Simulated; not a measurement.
Results of a calculation; reference values are marked as such.
Species: Lr67+. Configuration: [Kr]. Level of theory: non-relativistic Kohn-Sham, LB94 model potential, spin-polarised, spherical densities, point nucleus; relativity is left out, which matters for an element this heavy (a radial shooting solver on a logarithmic mesh with Libxc functionals).

Normalised radial functions P(r) = r R(r), r in bohr:

```
   r/bohr * 3p, o 4s, + 4p (the largest magnitude, 2.87, reaches the edge; | marks zero, & curves that meet)
 0.000489                             &o
0.0007009                             &o
0.0009966                             & o
 0.001429                             & o
 0.002031                             &  o
 0.002911                             +*  o
 0.004173                             |&   o
 0.005934                             | +*  o
 0.008505                             |  + *o
  0.01219                             |   o+  *
  0.01733                             |o     +    *
  0.02484                         o   |        +      *
  0.03533                    o        |        +      *
  0.05063                     o       |   +    *
  0.07258                     *+      | o
   0.1032     *         +             |            o
   0.1479  *                     +    |       o
    0.212              * o            |              +
   0.3015        o                *   |                    +
   0.4321                   o         *        +
   0.6144                            o*+
   0.8806                             &
```

3p: eigenvalue -9591.7 eV, 1 radial node at r = 0.0625 bohr, <r> = 0.140 bohr, 90 % of the charge inside 0.206 bohr. 4s: eigenvalue -4994.6 eV, 3 radial nodes at r = 0.0186, 0.0687, 0.171 bohr, <r> = 0.283 bohr, 90 % of the charge inside 0.397 bohr. 4p: eigenvalue -4854.6 eV, 2 radial nodes at r = 0.0584, 0.163 bohr, <r> = 0.277 bohr, 90 % of the charge inside 0.393 bohr.

Timing: the calculation behind this needed 0.2 s of wall time on one thread (processor not recorded).
